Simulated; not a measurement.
Values are calculated unless marked as measured or tabulated.
Removal energies from the radon ion Rn4+, [Hg] 6p2, by Delta-SCF beside the eigenvalue of the level emptied. Code: a radial shooting solver on a logarithmic mesh with Libxc functionals. Model: scalar-relativistic Kohn-Sham, LDA (Slater exchange, Perdew-Wang correlation), spin-polarised, spherical densities, finite nucleus; Fermi nuclear charge, rms radius of each element as measured or else 0.836 A^(1/3) + 0.57 fm. Open shells are filled with parallel spins first.

\begin{tabular}{lrrr}
removed from & final configuration & Delta-SCF (eV) & -eigenvalue (eV) \\ \hline
6p & [Hg] 6p1 & 50.954 & 45.808 \\
6s & [Xe] 4f14 5d10 6s1 6p2 & 67.371 & 61.516 \\
5d & [Xe] 4f14 5d9 6s2 6p2 & 98.172 & 89.356 \\
5p & [Kr] 4d10 4f14 5s2 5p5 5d10 6s2 6p2 & 181.29 & 171.32 \\
\end{tabular}

Run times: 5 timed runs behind this took 0.23 to 0.25 s of wall time each (median 0.23 s), on one thread (processor not recorded).
